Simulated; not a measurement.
Reactions of C$_{2}$H$_{8}$OSSi, SMILES `CSC(O)[SiH3]`.

Calculated with an electronic-structure code (gas phase, PBE0-D4/def2-TZVP geometries, no zero-point term in ΔE). CCSD(T)/CBS is the MP2 limit (def2-TZVPP, def2-QZVPP) plus CCSD(T) − MP2 in def2-TZVPP, frozen cores. This one scheme is used for every species, atoms too. No spin–orbit coupling; open shells (•) take unrestricted orbitals. Spin–orbit coupling would lower the free atoms: a little for C, O, S, Si. Elements past krypton have def2 core potentials. For In, Mo outer-core shells are correlated without core-valence functions, so the limit isn't a true one: a few kJ/mol of doubt a bond, and 10 to 20 or more in all where bonds break to atoms. One conformer a species, not always the lowest.

Q: Order these by ΔE at CCSD(T)/CBS, lowest first. (An estimate is asked.)
A. `CSC(O)[SiH3]` + H₂S → `CSC([SiH3])S` + H₂O
B. `CSC(O)[SiH3]` + `[NH2][In]([OH])[SH]` → `[NH2][In]([SH])[O][SiH3]` + `CSCO`
C. `CSC(O)[SiH3]` → `CO[SiH2]SC`
D. `CSC(O)[SiH3]` + `[O]=[Mo](=[O])([OH])[F]` → `C[O][Mo](=[O])(=[O])[F]` + `OC([SiH3])S`
E. `CSC(O)[SiH3]` + `O[SiH2][SiH2]S` → `O[SiH2][SiH]([SiH3])S` + `CSCO`
F. `CSC(O)[SiH3]` → 2 C• + 8 H• + O• + S• + Si•
G. `CSC(O)[SiH3]` → `[SiH3]OCCS`

A: C (-209.8 kJ/mol), B (-135.6 kJ/mol), G (-113.8 kJ/mol), A (-51.5 kJ/mol), E (-35.5 kJ/mol), D (+44.0 kJ/mol), F (+4489.8 kJ/mol).

Largest T1 diagnostic: 0.025, for `[O]=[Mo](=[O])([OH])[F]`.

Wall times of runs on species here (3 to 13 atoms): PBE0-D4/def2-TZVPP single point (14 runs), 0.2 to 15 s each on 2 to 4 threads, plus one NVIDIA H100 GPU for one of the runs; CCSD(T)/def2-TZVPP single point (14 runs), 0.3 s to 16 min each on 2 to 4 threads, plus one NVIDIA H100 GPU for 2 of the runs. They ran on various AMD EPYC and Arm Neoverse processors (where recorded). Some hosts and some GPUs were shared, and the program was a development build.
